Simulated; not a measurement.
# Ligand exchange: KBr + BH2(NH2) → KNH2 + BH2Br

Species: KBr, singlet; BH2(NH2), singlet; KNH2 `[NH2][K]`, singlet; BH2Br `BBr`, singlet. The partners trade Br for NH2: K–Br and B–NH2 bonds give way to K–NH2 and B–Br.

Shapes, held fixed at every level: PBE0-D4/def2-TZVP. Programs: an electronic-structure code. The zero-point and thermal change to 298 K, harmonic and unscaled (PBE0-D4/def2-TZVP), is -14.0 kJ/mol.

| level | kind | ΔH(298 K) (kJ/mol) | less CCSD(T)/def2-TZVPP | core time (sum over the molecules) |
| --- | --- | --- | --- | --- |
| HF/def2-TZVPP | Hartree–Fock | +349.2 | +42.2 | – |
| SPW92/def2-TZVPP | LDA | +309.4 | +2.4 | 5.1 s |
| r2SCAN-D4/def2-TZVPP | meta-GGA | +313.5 | +6.5 | 17 s |
| B3LYP-D4/def2-TZVPP | global hybrid | +312.4 | +5.4 | 12 s |
| r2SCAN0-D4/def2-TZVPP | global hybrid | +323.6 | +16.6 | 17 s |
| wB97X-V/def2-TZVPP | range-separated hybrid | +316.1 | +9.1 | 32 s |
| CCSD(T)/def2-SVP | coupled cluster or CI | +338.3 | +31.3 | 5.2 s |
| CCSD(T)/def2-TZVPP | coupled cluster or CI | +307.0 | 0.0 | 23 s |

The highest level, CCSD(T)/def2-TZVPP, gives ΔH(298 K) = +307.0 kJ/mol; the levels span +307.0 to +349.2. The column of differences is taken from that level and isn't an error. No measured value is set beside it here. Relativity is left out for Br unless named. Correlated rows may include outer-core shells of Br, K, which these sets cover unevenly. Core time is wall time times threads, on shared x86 and Arm servers, and rough.

Run times: 32 timed runs behind this (inputs of 2 to 6 atoms) needed 0.35 to 18 s of wall time each (median 2 s), on 2 threads (processor not recorded). Among them: CCSD(T)/def2-SVP single point (4 runs), 0.35 to 0.95 s each; r2SCAN-D4/def2-TZVPP single point (4 runs), 1.1 to 3.2 s each; CCSD(T)/def2-TZVPP single point (4 runs), 2.1 to 4.1 s each; PBE0-D4/def2-TZVP vibrational analysis (4 runs), 9 to 18 s each. This isn't a like-for-like benchmark. The program was a development build.
